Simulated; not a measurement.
`O[SiH2][O][AlH2]` + `FC1N[SiH2]1` → `F[C@H]1N[Si@@H]1[AlH2]` + `O[SiH2]O`  (formal exchange of groups at the Al–O bond)

Calculated with an electronic-structure code (gas phase, PBE0-D4/def2-TZVP geometries, no zero-point term in ΔE). CBS: MP2 limit from def2 TZ/QZ plus the TZ coupled-cluster correction, frozen cores. DFT in def2-TZVPP. Each species was taken in one conformer, which may not be the lowest.

```csv
level,ΔE (kJ/mol)
ωB97X-V,153.9
LC-ωPBE,150.9
MP2/def2-SVP,168.3
CCSD/CBS(def2),158.5
```

(1) What does CCSD(T)/CBS give? (Estimate.)

Largest T1 diagnostic among the species: 0.015.

Results:

(1) Computed: +152.8 kJ/mol. The listed levels differ from it by 1.1, -1.9, 15.5, 5.7 kJ/mol.

At CCSD(T), def2-SVP lies +7.1 kJ/mol from the extrapolated value and def2-TZVPP −0.5 kJ/mol. From BLYP to BHLYP (50 % exact exchange), in def2-TZVPP and without D4, ΔE moves by +21.0 kJ/mol.

CCSD(T)/CBS has its own doubt, a few kJ/mol and more with outer-core shells, so smaller differences from it don't rank the levels.

Wall times of runs on species here (7 to 10 atoms): CCSD(T)/def2-SVP single point (4 runs), 0.6 to 4.6 s each; PBE0-D4/def2-TZVP vibrational analysis (4 runs), 27 s to 2.8 min each. They ran on 2 to 4 threads of Arm Neoverse V1 (where recorded). Some hosts were shared with other jobs. The program was a development build.
